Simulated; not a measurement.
`IC1C[SiH2]O1` → `C=C[SiH](O)I`  (isomerisation)

Gas-phase electronic energies from the program, PBE0-D4/def2-TZVP geometries. CCSD(T)/CBS is the MP2 limit (def2-TZVPP, def2-QZVPP) plus CCSD(T) − MP2 in def2-TZVPP, frozen cores. DFT in def2-TZVPP. B3LYP here is the variant with VWN-RPA as its local correlation; programs differ in this. Elements past krypton have def2 core potentials. For I outer-core shells are correlated without core-valence functions, which leaves a few kJ/mol of doubt a bond. Each species was taken in one conformer, which may not be the lowest.

```tsv
level	ΔE (kJ/mol)
ωB97M-V	-174.5
PBE	-160.7
B3LYP	-181.2
MP2/def2-TZVPP	-173.1
```

Task: What does CCSD(T)/CBS give? (An estimate is asked.)

Result: The calculation gave: -179.3 kJ/mol. The listed levels differ from it by 4.8, 18.6, -1.9, 6.2 kJ/mol.

Largest T1 diagnostic among the species: 0.011.

In def2-TZVPP, CCSD(T) changes the Hartree–Fock value by +32.5 kJ/mol (the triples alone add +4.1 kJ/mol) and MP2 changes it by +32.7 kJ/mol. From PBE to PBE0 (25 % exact exchange), in def2-TZVPP and without D4, ΔE moves by −4.9 kJ/mol.

CCSD(T)/CBS has its own doubt, a few kJ/mol and more with outer-core shells, so smaller differences from it don't rank the levels.

Wall-clock times of runs on species here (10 atoms): PBE0-D4/def2-TZVPP single point (2 runs), 3 to 4 s each; wB97M-V/def2-TZVPP single point (2 runs), 11 to 15 s each; PBE0-D4/def2-TZVP relaxation (2 runs), 45 to 65 s each; CCSD(T)/def2-TZVPP single point (2 runs), 4.1 to 5.3 min each. They ran on 4 threads of Arm Neoverse V2. The hosts were shared, and the program was a development build.
